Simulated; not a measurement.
`[SiH3][OH+][InH3-]`. Total charge 0; spin multiplicity 1. In: def2 effective core potential.

```xyz
10

Si    1.1577   -1.0515    0.5303
O    -0.1149   -0.6534   -0.4874
In   -1.1583    1.5473   -0.4585
H     2.1207    0.0587    0.3938
H     1.7396   -2.3379    0.0723
H     0.6821   -1.1887    1.9272
H    -0.7795   -1.3262   -0.6542
H    -0.4554    2.1888   -1.8988
H    -0.4482    1.9160    1.0806
H    -2.7439    0.8469   -0.5054
```

List the harmonic frequencies (cm⁻¹, unscaled) at PBE0-D4/def2-TZVP. (Best estimate.)

The calculation gave: 40, 73, 107, 195, 223, 335, 388, 599, 606, 634, 698, 711, 833, 937, 945, 972, 979, 1774, 1783, 1810, 2237, 2250, 2287, 3893.

Is this a minimum?

Yes, all 24 modes are real.

Give the ideal-gas thermochemistry at 298.15 K and 1 bar (rigid rotor, harmonic oscillator; point group C1, symmetry number 1).

Zero-point energy 151.4 kJ/mol; H(298) − E = 174.7 kJ/mol; entropy 374.5 J/(mol·K), of which translation 172.6, rotation 111.9, vibration 90.1; G(298) − E = 63.0 kJ/mol. Modes under 100 cm⁻¹ are hindered rotations or soft bends, so the harmonic entropy is rough.

Wall times of runs on this molecule (10 atoms): PBE0-D4/def2-TZVP relaxation, 26 s; PBE0-D4/def2-TZVP vibrational analysis, 78 s. They ran on 4 threads of Arm Neoverse V2. The hosts were shared with other jobs. The program was a development build.
